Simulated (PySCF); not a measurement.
Geometry:
```json
{"atom": "Ag1", "x (Å)": "-0.018", "y (Å)": "0.019", "z (Å)": "0.609"}
{"atom": "C2", "x (Å)": "-0.065", "y (Å)": "0.079", "z (Å)": "2.654"}
{"atom": "O3", "x (Å)": "-0.086", "y (Å)": "0.111", "z (Å)": "3.780"}
{"atom": "C4", "x (Å)": "0.035", "y (Å)": "-0.043", "z (Å)": "-1.465"}
{"atom": "H5", "x (Å)": "-0.983", "y (Å)": "-0.023", "z (Å)": "-1.887"}
{"atom": "H6", "x (Å)": "0.529", "y (Å)": "-0.962", "z (Å)": "-1.820"}
{"atom": "H7", "x (Å)": "0.587", "y (Å)": "0.818", "z (Å)": "-1.872"}
```

[PySCF: geometry from PBE0-D3(BJ)/def2-SVP; shielding tensors at B3LYP/pcSseg-1 (def2-TZVP on Ag) (GIAO); scalar relativity only through the core potential; one averaged value for each set of equivalent atoms; no solvent; one conformer]

References, each an isolated molecule treated in the same way: $^{13}$C and $^{1}$H vs TMS; H2O for $^{17}$O.

| atoms | nucleus | count | δ (ppm) |
| --- | --- | --- | --- |
| C2 | $^{13}$C | 1 | 164.9 |
| C4 | $^{13}$C | 1 | ? |
| H5/H6/H7 | $^{1}$H | 3 | -0.24 |
| O3 | $^{17}$O | 1 | ? |

Question: Fill in the missing shifts.

Answer: 
- C4: -12.6 ppm, carbon bonded to Ag, 3 H
- O3: 373.9 ppm, oxygen bonded to C

Ag is described by an effective core potential, so it has no shielding of its own here; spin–orbit effects on the atoms bonded to it, which can be large, are absent, and the values of these neighbours are rough. Shifts are as computed, not scaled to solution data. Of 1211 compounds with measured shifts, 218 miss one by over three times the rms of a fit or turn the order of signals round; such compounds aren't used in these exercises. Unscaled 17O shifts of doubly bonded oxygen tend to come out too high, by tens of ppm or more. Experimental scales use liquid or dissolved standards, which lie at an offset from isolated H2O (liquid H2O: subtract about 36 ppm).

Run time: the B3LYP/pcSseg-1 Ag:def2-TZVP NMR shielding run behind this (7 atoms in its input) took 6.1 s of wall time on one thread (processor not recorded).
